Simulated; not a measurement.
Consider the isomerisation: `[SiH3]OC1O[SiH2]1` → `C1O[SiH2]O[SiH2]1`.

Gas-phase electronic energies from the program, PBE0-D4/def2-TZVP geometries. CCSD(T)/CBS is the MP2 limit (def2-TZVPP, def2-QZVPP) plus CCSD(T) − MP2 in def2-TZVPP, frozen cores. Functionals use def2-TZVPP. HSE06 is defined as in plane-wave codes. One conformer a species, not always the lowest.

`[SiH3]OC1O[SiH2]1`:

Z-matrix (Å, degrees):
```
Si
O 1 1.651
H 1 1.479 2 106.1
H 1 1.487 2 111.2 3 119.9
H 1 1.488 2 109.7 3 -120.2
C 2 1.380 1 121.6 3 175.8
Si 6 1.831 2 123.3 1 -72.1
O 6 1.433 2 112.9 1 -140.5
H 6 1.091 2 111.8 1 92.4
H 7 1.477 6 120.9 2 -0.7
H 7 1.480 6 123.8 2 164.2
```

`C1O[SiH2]O[SiH2]1`:

Cartesian coordinates in Å:
```
C 0.223 0.338 1.219
O 0.268 -1.052 0.877
Si -0.009 -1.463 -0.696
O -0.293 -0.005 -1.414
Si -0.202 1.288 -0.384
H 1.192 0.633 1.635
H -0.526 0.485 2.004
H 1.181 -2.116 -1.291
H -1.193 -2.347 -0.810
H -1.500 2.006 -0.324
H 0.859 2.232 -0.816
```

CCSD(T)/CBS gives -319.3 kJ/mol.

**Question.** Another level gave -303.9 kJ/mol. Which?
A. r2SCANh-D4/def2-TZVPP
B. revPBE-D4/def2-TZVPP
C. r2SCAN0-D4/def2-TZVPP
D. HSE06/def2-TZVPP

**Answer.** D. HSE06 -303.9, revPBE-D4 -283.9, r2SCAN0-D4 -319.1, r2SCANh-D4 -310.9 kJ/mol.

Largest T1 diagnostic among the species: 0.015.

From PBE to PBE0 (25 % exact exchange), in def2-TZVPP and without D4, ΔE moves by −22.0 kJ/mol. At CCSD(T), def2-SVP lies +28.2 kJ/mol from the extrapolated value and def2-TZVPP +4.7 kJ/mol. The D4 term adds −3.7 kJ/mol with B3LYP and −1.7 kJ/mol with PBE0; it sums over pairs of atoms, weighted by their polarisabilities, and B3LYP, whose exchange is more repulsive, gets the larger term.

CCSD(T)/CBS has its own doubt, a few kJ/mol and more with outer-core shells, so smaller differences from it don't rank the levels.

B3LYP here is the variant with VWN-RPA as its local correlation; programs differ in this.

Wall-clock times of runs on species here (11 atoms): revPBE-D4/def2-TZVPP single point (2 runs), 2 to 2.3 s each; PBE0-D4/def2-TZVPP single point (2 runs), 2.9 to 3.2 s each; r2SCAN0-D4/def2-TZVPP single point (2 runs), 5.5 to 6 s each; r2SCANh-D4/def2-TZVPP single point (2 runs), 5.5 to 6 s each; PBE0-D4/def2-TZVP relaxation (2 runs), 18 to 45 s each; PBE0-D4/def2-TZVP vibrational analysis (2 runs), 2.5 to 2.7 min each. They ran on 4 threads of Arm Neoverse V2 or Intel Xeon Platinum 8488C (where recorded). Some hosts were shared, and the program was a development build.
